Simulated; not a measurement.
Bond length: PBE against PBE0 for 6 species with Ga–H bonds (Å; each level at its own relaxed geometries; where no basis is named, def2-TZVP; DFT functionals carry a dispersion term only where D3 is named).

```tsv
species	quantity	PBE	PBE0	PBE − PBE0
C3H9Ga (SMILES CC[CH2][GaH2]), singlet	mean Ga–H bond	1.586	1.576	+0.009
C2H8GaN (SMILES C[CH2][GaH][NH2]), singlet	mean Ga–H bond	1.575	1.568	+0.008
C2H4Ga2 (SMILES [GaH2][C]#[C][GaH2]), singlet	mean Ga–H bond	1.569	1.561	+0.008
CH4Ga2, [Ga][CH2][GaH2] (Cs), singlet	mean Ga–H bond	1.583	1.575	+0.008
C2H6GaN (SMILES C=[C](N)[GaH2]), singlet	mean Ga–H bond	1.579	1.570	+0.009
C3H8Ga2, [CH2]1[CH2][GaH][CH2][GaH]1 (C1), singlet	mean Ga–H bond	1.583	1.573	+0.010
```

Over these rows PBE lies above PBE0 in 6 and below it in 0. Mean signed difference +0.009 Å (median +0.009), mean absolute 0.009 Å. Range: +0.008 (C2H8GaN (SMILES C[CH2][GaH][NH2]), singlet) to +0.010 (C3H8Ga2, [CH2]1[CH2][GaH][CH2][GaH]1 (C1), singlet); nearest: C2H8GaN (SMILES C[CH2][GaH][NH2]), singlet; C2H4Ga2 (SMILES [GaH2][C]#[C][GaH2]), singlet; CH4Ga2, [Ga][CH2][GaH2] (Cs), singlet.

PBE0 is itself an approximate functional, so these are differences between two approximations. How the rows were picked: each rests on the lowest structure that PBE0 found for a species, here main-group singlets alone whose bonds of this kind lie within 0.06 Å of each other, and only if it has the bonds drawn (isomer and cluster sets apart). 17 such values of this class stand on points that pass the checks (modes over 15 cm⁻¹, clear bonding, no singlet with degenerate open orbitals and, where defined, T1 under 0.022 for singlets or 0.03 for open shells and <S²> within 0.1 of the pure value); species with a large T1 in CCSD(T) are not taken. For 17 of them PBE reaches like points (same bonds, angles within 12°, torsions within 30°, angle sums at three-coordinate atoms within 8°) that pass too. These 6, one a species, are a random draw from those not tabulated elsewhere. Differences are taken before rounding.

C2H6GaN (SMILES C=[C](N)[GaH2]), singlet: The multiplicity was held at 1; other spin states were not compared, and one may lie lower.
